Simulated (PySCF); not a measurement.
Compound: C8H5N3.
Geometry (PBE0-D3(BJ)/def2-SVP, Å), atoms numbered from 1 in this order:
```
atom  x, y, z in Å
C1     2.187   -0.840   -1.030
C2     1.346   -0.081   -0.314
C3     1.709    0.374    0.998
N4     1.963    0.755    2.063
C5    -0.027    0.330   -0.794
C6    -1.112   -0.277    0.059
C7    -1.243   -1.702    0.003
N8    -1.320   -2.856   -0.082
C9    -1.930    0.427    0.871
C10   -1.868    1.845    0.975
N11   -1.835    3.002    1.056
H12    3.169   -1.120   -0.644
H13    1.904   -1.198   -2.023
H14   -0.152   -0.003   -1.835
H15   -0.125    1.426   -0.770
H16   -2.683   -0.082    1.479
```

Computed with PBE0-D3(BJ)/def2-SVP geometry optimisation, gas phase (PySCF).

Take the most abundant isotopes and a rigid rotor. The values belong to one conformer with, in the numbering `[CH2:1]=[C:2]([C:3]#[N:4])[CH2:5]/[C:6]([C:7]#[N:8])=[CH:9]\[C:10]#[N:11]`, C1–C2–C5–C6 115°, C2–C5–C6–C7 -66°.

(1) What are A, B and C (MHz)?

(2) What kind of rotor is it?

(3) Is it planar, by Δ = Ic − Ia − Ib?

(4) Where do the levels up to J = 4 lie, in MHz?

(5) Which lines would a microwave search look for?

(6) Estimate the classical rotational partition function at 10 K, 25 K and 200 K.

Answers

(1) Ia = 410.90, Ib = 512.98, Ic = 760.81 u·Å²; 505379 MHz·u·Å²/I gives A = 1230, B = 985.2, C = 664.3 MHz.

(2) An asymmetric top: κ = (2 × 985.2 − 1230 − 664.3)/(1230 − 664.3) = 0.13.

(3) Not planar: Δ = Ic − Ia − Ib = -163.08 u·Å². For a rigid frame Δ = −2 Σ m c², so Σ m c² = 81.54 u·Å² lies off the ab plane: 10.44 from hydrogen and 71.10 from heavier atoms. The atom farthest from that plane is 1.98 Å away.

(4) Above 0(0,0):
J = 1: 1(0,1) 1649, 1(1,1) 1894, 1(1,0) 2215
J = 2: 2(0,2) 4776, 2(1,2) 4872, 2(1,1) 5835, 2(2,1) 6569, 2(2,0) 6741
J = 3: 3(0,3) 9223, 3(1,3) 9249, 3(1,2) 11106, 3(2,2) 11517, 3(2,1) 12191, 3(3,1) 13633, 3(3,0) 13702
J = 4: 4(0,4) 14975, 4(1,4) 14981, 4(1,3) 17809, 4(2,3) 17971, 4(2,2) 19468, 4(3,2) 20456, 4(3,1) 20837, 4(4,1) 23122, 4(4,0) 23144
The levels of one J sum to (2J + 1)J(J + 1)(A + B + C)/3.

(5) The dipole components are |μa| = 1.86 D, |μb| = 1.65 D, |μc| = 2.93 D. The squared components, which scale the intensities, stand as 0.40 : 0.32 : 1.00 (a : b : c). Some lines, for components of 0.1 D or more:

```json
{"type": "a", "branch": "Q", "J(Ka,Kc)": "1(1,0) ← 1(1,1)", "MHz": "321", "lower level (cm⁻¹)": "0.063"}
{"type": "c", "branch": "Q", "J(Ka,Kc)": "2(2,1) ← 2(1,1)", "MHz": "734", "lower level (cm⁻¹)": "0.195"}
{"type": "a", "branch": "Q", "J(Ka,Kc)": "2(1,1) ← 2(1,2)", "MHz": "963", "lower level (cm⁻¹)": "0.163"}
{"type": "b", "branch": "Q", "J(Ka,Kc)": "2(1,1) ← 2(0,2)", "MHz": "1059", "lower level (cm⁻¹)": "0.159"}
{"type": "a", "branch": "R", "J(Ka,Kc)": "1(0,1) ← 0(0,0)", "MHz": "1649", "lower level (cm⁻¹)": "0.000"}
{"type": "c", "branch": "R", "J(Ka,Kc)": "1(1,0) ← 0(0,0)", "MHz": "2215", "lower level (cm⁻¹)": "0.000"}
{"type": "b", "branch": "R", "J(Ka,Kc)": "2(0,2) ← 1(1,1)", "MHz": "2882", "lower level (cm⁻¹)": "0.063"}
{"type": "a", "branch": "R", "J(Ka,Kc)": "2(1,2) ← 1(1,1)", "MHz": "2978", "lower level (cm⁻¹)": "0.063"}
{"type": "a", "branch": "R", "J(Ka,Kc)": "2(0,2) ← 1(0,1)", "MHz": "3127", "lower level (cm⁻¹)": "0.055"}
{"type": "b", "branch": "R", "J(Ka,Kc)": "2(1,2) ← 1(0,1)", "MHz": "3223", "lower level (cm⁻¹)": "0.055"}
{"type": "c", "branch": "R", "J(Ka,Kc)": "2(1,1) ← 1(0,1)", "MHz": "4185", "lower level (cm⁻¹)": "0.055"}
{"type": "b", "branch": "R", "J(Ka,Kc)": "2(2,1) ← 1(1,0)", "MHz": "4354", "lower level (cm⁻¹)": "0.074"}
{"type": "c", "branch": "R", "J(Ka,Kc)": "2(2,0) ← 1(1,0)", "MHz": "4526", "lower level (cm⁻¹)": "0.074"}
{"type": "c", "branch": "R", "J(Ka,Kc)": "2(2,1) ← 1(1,1)", "MHz": "4675", "lower level (cm⁻¹)": "0.063"}
{"type": "b", "branch": "R", "J(Ka,Kc)": "2(2,0) ← 1(1,1)", "MHz": "4847", "lower level (cm⁻¹)": "0.063"}
```

(6) Point group C1, symmetry number σ = 1; q = (√π/σ)·√((kT/h)³/(ABC)), k/h = 20836.6 MHz/K: 5940 at 10 K, 23500 at 25 K, 531000 at 200 K.

No frequency check. Zero-point vibration and centrifugal distortion are left out. Quadrupole hyperfine structure (14N) is left out.

Time and hardware: the PBE0-D3(BJ)/def2-SVP geometry optimisation behind this (16 atoms in its input) took 1.9 min on one thread of AMD EPYC 7R13, with a peak memory of 0.74 GiB. The host was shared, so the time is rough.
